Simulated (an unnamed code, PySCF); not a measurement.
Dimer: H2O (SMILES O) (first 3 atoms) with CHF3 (SMILES FC(F)F); geometry from B3LYP-D3(BJ)/def2-TZVP, rigid monomers moved along the line of their centres of mass till O1···H8 is 2.51 Å.
(charge 0, multiplicity 1):
```xyz
8

O      0.208    -0.057     0.033
H      0.331     0.773    -0.439
H      0.694    -0.718    -0.472
F      0.620     1.139     3.995
C      0.228    -0.092     3.618
F     -0.895    -0.395     4.290
F      1.184    -0.963     3.988
H      0.068    -0.130     2.541
```

Counterpoise-corrected where a basis set is named; no monomer relaxation.

Correlated levels freeze the cores. CBS(a, b) extrapolates the correlation energy as X⁻³ and adds the Hartree–Fock energy of set b.

Programs: the unnamed code with Gaussian orbitals; PySCF for the dispersion terms.

PBE/def2-TZVPPD gives -2.81 kcal/mol for the interaction energy.

### Question
How do the other levels lie against it? Give each less PBE: PBE-D3(BJ)/def2-TZVPPD, r2SCAN/def2-TZVPPD, PBE0/def2-TZVPPD, wB97M-V/def2-TZVPPD, MP2/CBS(aug-cc-pVDZ, aug-cc-pVTZ), MP2/CBS(aug-cc-pVDZ, aug-cc-pVTZ) + ΔCCSD(T)/aug-cc-pVDZ.

### Answer
PBE-D3(BJ)/def2-TZVPPD -0.33; r2SCAN/def2-TZVPPD 0.05; PBE0/def2-TZVPPD -0.15; wB97M-V/def2-TZVPPD -0.34; MP2/CBS(aug-cc-pVDZ, aug-cc-pVTZ) -0.35; MP2/CBS(aug-cc-pVDZ, aug-cc-pVTZ) + ΔCCSD(T)/aug-cc-pVDZ -0.40 kcal/mol. 1 of 6 lie above PBE; the widest gap is to MP2/CBS(aug-cc-pVDZ, aug-cc-pVTZ) + ΔCCSD(T)/aug-cc-pVDZ.
